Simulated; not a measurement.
The numbers below are computed, except where a source is named.
S5+, configuration [Ne] 3s1 (the NIST ground configuration). Level of theory: scalar-relativistic Kohn-Sham, LDA (Slater exchange, VWN5 correlation), spin-polarised, spherical densities, finite nucleus; open shells are filled with parallel spins first; Fermi nuclear charge, rms radius 3.2611 fm (a radial shooting solver on a logarithmic mesh with Libxc functionals).

Normalised radial functions P(r) = r R(r), r in bohr:

r,1s up,2s up,3s up
0.004449,0.5242,0.1454,0.0568
0.00561,0.6480,0.1796,0.0702
0.007075,0.7970,0.2208,0.0863
0.008923,0.9743,0.2697,0.1054
0.01125,1.1820,0.3267,0.1276
0.01431,1.4290,0.3939,0.1539
0.01804,1.6953,0.4655,0.1817
0.02275,1.9806,0.5403,0.2108
0.02869,2.2695,0.6125,0.2387
0.03618,2.5381,0.6726,0.2617
0.046,2.7592,0.7075,0.2744
0.05801,2.8766,0.6960,0.2683
0.07316,2.8581,0.6183,0.2355
0.09226,2.6739,0.4538,0.1676
0.1164,2.3204,0.1890,0.0597
0.1467,1.8334,-0.1715,-0.0854
0.1865,1.2702,-0.6109,-0.2572
0.2352,0.7676,-1.0322,-0.4099
0.2967,0.3864,-1.3594,-0.5002
0.3741,0.1550,-1.5062,-0.4762
0.4718,0.0468,-1.4289,-0.3030
0.595,0.0099,-1.1560,0.0124
0.7564,0.0013,-0.7703,0.4186
0.954,0.0001,-0.4215,0.7680
1.203,0.0000,-0.1798,0.9462
1.517,0.0000,-0.0563,0.8842
1.913,0.0000,-0.0120,0.6302
2.413,0.0000,-0.0016,0.3317
3.068,0.0000,-0.0001,0.1172
3.869,0.0000,0.0000,0.0276
4.879,0.0000,0.0000,0.0038

1s up: eigenvalue -2481.0 eV, 0 radial nodes, <r> = 0.0971 bohr, 90 % of the charge inside 0.174 bohr. 2s up: eigenvalue -290.56 eV, 1 radial node at r = 0.132 bohr, <r> = 0.478 bohr, 90 % of the charge inside 0.748 bohr. 3s up: eigenvalue -81.960 eV, 2 radial nodes at r = 0.129, 0.590 bohr, <r> = 1.41 bohr, 90 % of the charge inside 2.06 bohr.

Timing: the calculation behind this took 1.7 s of wall time on one thread (processor not recorded).
